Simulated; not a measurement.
Abstraction of Br: CH2BrF + CHBrCl → CH2F + CHBr2Cl

Species: CH2BrF (bromofluoromethane) `FCBr`, singlet; CHBrCl `Cl[CH]Br`, doublet; CH2F `[CH2]F`, doublet; CHBr2Cl (chlorodibromomethane) `ClC(Br)Br`, singlet. A radical takes Br: the energy is the difference in strength between two C–Br bonds in different surroundings.

Shapes, held fixed at every level: PBE0-D4/def2-TZVP. Programs: an electronic-structure code. The zero-point and thermal change to 298 K, harmonic and unscaled (PBE0-D4/def2-TZVP), is -4.2 kJ/mol.

(1) Estimate ΔH(298 K) of this reaction.

Results:

(1) The highest level, CCSD(T)/def2-TZVPP, gives ΔH(298 K) = +42.1 kJ/mol; the levels span +42.1 to +50.2. The column of differences is taken from that level and isn't an error. No measured value is set beside it here. Open shells run unrestricted. Relativity is left out for Br. Outer-core shells of Br are correlated in most correlated rows, in sets that cover them unevenly. Core time is wall time times threads, on shared x86 and Arm servers, and rough.

```json
{"level": "HF/def2-SVP", "kind": "Hartree–Fock", "ΔH(298 K) (kJ/mol)": "+50.2", "less CCSD(T)/def2-TZVPP": "+8.1", "core time (sum over the molecules)": "–"}
{"level": "B3LYP-D4/def2-TZVPP", "kind": "global hybrid", "ΔH(298 K) (kJ/mol)": "+45.8", "less CCSD(T)/def2-TZVPP": "+3.7", "core time (sum over the molecules)": "28 s"}
{"level": "BHLYP-D4/def2-TZVPP", "kind": "global hybrid", "ΔH(298 K) (kJ/mol)": "+45.1", "less CCSD(T)/def2-TZVPP": "+3.0", "core time (sum over the molecules)": "22 s"}
{"level": "PBE0-D4/def2-TZVPP", "kind": "global hybrid", "ΔH(298 K) (kJ/mol)": "+47.8", "less CCSD(T)/def2-TZVPP": "+5.7", "core time (sum over the molecules)": "21 s"}
{"level": "wB97M-V/def2-TZVPP", "kind": "range-separated hybrid", "ΔH(298 K) (kJ/mol)": "+43.9", "less CCSD(T)/def2-TZVPP": "+1.8", "core time (sum over the molecules)": "78 s"}
{"level": "B2PLYP/def2-TZVPP", "kind": "double hybrid", "ΔH(298 K) (kJ/mol)": "+46.0", "less CCSD(T)/def2-TZVPP": "+3.9", "core time (sum over the molecules)": "33 s"}
{"level": "CCSD(T)/def2-TZVPP", "kind": "coupled cluster or CI", "ΔH(298 K) (kJ/mol)": "+42.1", "less CCSD(T)/def2-TZVPP": "0.0", "core time (sum over the molecules)": "4.8 min"}
```

Time and hardware: 32 timed runs behind this (inputs of 4 to 5 atoms) took 0.6 to 87 s of wall time each (median 3.4 s), on 2 to 4 threads of Arm Neoverse V1 (where recorded). Of these: CCSD(T)/def2-SVP single point (4 runs), 0.6 to 5 s each; PBE0-D4/def2-TZVPP single point (4 runs), 0.75 to 3.6 s each; BHLYP-D4/def2-TZVPP single point (4 runs), 0.75 to 3.6 s each; wB97M-V/def2-TZVPP single point (4 runs), 2.9 to 14 s each; CCSD(T)/def2-TZVPP single point (4 runs), 2.9 to 87 s each; PBE0-D4/def2-TZVP vibrational analysis (4 runs), 8 to 70 s each. This isn't a like-for-like benchmark. Some hosts were shared, so the times are rough. The program was a development build.
